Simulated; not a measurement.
Two structures of C2H6AlClO, closed shell, reached by relaxing down either side of one saddle point (PBE0-D4/def2-TZVP). Energies are electronic, without zero-point energy. Computed with an electronic-structure code (basis: def2-TZVPP and def2-QZVPP); correlated methods freeze the cores. Extrapolation: Hartree–Fock as exp(−7.88 √X), correlation as X^−2.97. First:

Al1  (-0.331, 0.384, 1.014)
C2  (1.458, -0.344, 1.147)
O3  (-1.234, 0.429, -0.399)
C4  (-1.052, 0.032, -1.725)
H5  (-0.071, -0.431, -1.899)
Cl6  (-1.277, 1.192, 2.699)
H7  (2.161, 0.424, 1.483)
H8  (1.492, -1.149, 1.887)
H9  (1.817, -0.740, 0.195)
H10  (-1.822, -0.693, -2.010)
H11  (-1.140, 0.896, -2.392)
(Å)

Second:

Al1  (-1.037, 2.013, 1.567)
C2  (1.608, -0.770, 0.309)
O3  (-1.022, 1.507, -0.785)
C4  (-1.237, 0.417, -1.256)
H5  (1.465, -1.189, -0.688)
Cl6  (-2.086, 0.097, 1.891)
H7  (1.773, 0.305, 0.233)
H8  (0.730, -0.967, 0.924)
H9  (2.480, -1.235, 0.768)
H10  (-1.591, -0.416, -0.630)
H11  (-1.081, 0.240, -2.333)
(Å)

**Question.** Which bonds change from the first to the second?

**Answer.** C₂H₆AlClO ([CH3][O][Al]([CH3])[Cl]) → CH₂O ([CH2][O]) + AlCl + CH₄; bonds formed: C2–H5; bonds broken: Al1–C2, Al1–O3, C4–H5.

**Question.** Give the saddle point's structure and its height above each. (An estimate is asked for; the value comes from the calculation.)

**Answer.** The calculation gives: 385.1 kJ/mol above the first and 125.8 kJ/mol above the second (CCSD(T) at an estimated basis limit (MP2 extrapolated from triple and quadruple zeta, plus CCSD(T) − MP2 in triple zeta)).
```tsv
atom	x (Å)	y (Å)	z (Å)
Al1	-0.5072	1.1135	1.0131
C2	1.2578	-0.3739	0.4793
O3	-1.1881	1.3239	-0.6539
C4	-0.8828	0.2009	-1.2727
H5	0.2926	-0.2284	-0.3382
Cl6	-1.8098	-0.0257	2.2728
H7	2.0764	0.3274	0.3460
H8	1.1507	-0.6479	1.5293
H9	1.5016	-1.3062	-0.0419
H10	-1.5249	-0.6678	-1.1038
H11	-0.3661	0.2843	-2.2299
```

The search had been set up for a ring closure by C–H transfer (forming C2–H5, Al1–C4, breaking Al1–C2, C4–H5); from that guess it ended on this step instead.

The T1 diagnostic stays at or below 0.018. The restricted Hartree–Fock reference is unstable towards an unrestricted one at one or more of these structures. The program raised a doubt about the electronic state. A large double-excitation amplitude points to some diradical character; no triplet was computed.

Labels in which every atom is bracketed show which atoms are joined, not bond orders.

For scale, one of the runs: CCSD(T)/def2-TZVPP, 261 basis functions, launched by `dft run in.yaml --threads 8 --pin off --events-out ev --progress --plain --max-ram 19148MiB`. Hardware: 8 CPU threads of an Intel Xeon 6975P-C, shared host. Wall time 47 s; peak host memory 6.8 GiB.
